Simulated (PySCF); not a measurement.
C3H4BBrO2.
Z-matrix (Å and degrees, GFN2-xTB geometry), rows numbered from 1:
```
O 
B   1  1.3441
O   2  1.3539  1  120.07
C   2  1.5552  1  118.52  3   179.91
C   4  1.3153  2  154.56  1    52.55
C   5  1.4660  4   64.82  2   166.89
Br  6  1.9812  4  118.88  5   107.12
H   1  0.9585  2  114.22  3     0.56
H   3  0.9568  2  117.53  1   179.98
H   5  1.0616  4  150.47  6  -173.24
H   6  1.0795  4  123.59  5  -110.38
```

The closed-shell ground state was solved at several levels (PySCF, density fitting, gas phase). The calculation is non-relativistic and has no spin–orbit coupling, an omission that weighs most on bromine.

| level | basis functions | total energy (Eh) | HOMO (eV) | LUMO (eV) | gap (eV) | dipole (D) |
| --- | --- | --- | --- | --- | --- | --- |
| B3LYP/pcJ-1 (pcSseg-1 on Br) | 243 | -2865.9947 | -7.26 | -1.36 | 5.90 | 1.40 |
| PBE0/pcSseg-1 | 163 | -2865.2867 | -7.56 | -1.20 | 6.36 | 1.49 |

(1) What might CAM-B3LYP/def2-SVPD (199 basis functions) give for the same quantities?

(2) Over all these levels, which gives the widest orbital gap and which the narrowest?

(3) How far do the dipole and the HOMO energy spread over the levels?

## Answers

(1) Total energy -2865.7129 Eh, HOMO -8.96 eV, LUMO -0.15 eV, gap 8.81 eV, dipole 1.58 D.

(2) CAM-B3LYP/def2-SVPD (range-separated hybrid) has the widest, 8.81 eV, and B3LYP/pcJ-1 (pcSseg-1 on Br) (global hybrid, 20 % exact exchange) the narrowest, 5.90 eV. Functional and basis both differ between the two, so the spread mixes both effects.

(3) The dipole runs from 1.40 to 1.58 D (mean 1.49 D) and the HOMO from -8.96 to -7.26 eV.

One conformer stands for the species.

Timing: 3 timed runs behind this (inputs of 11 atoms) needed 37 to 84 s of wall time each, on one thread of Arm Neoverse N1. Among them: PBE0/pcSseg-1 NMR shielding, 37 s; TDDFT CAM-B3LYP/def2-SVPD, 75 s. The times give a sense of scale, and aren't a controlled comparison. The hosts were shared with other jobs.
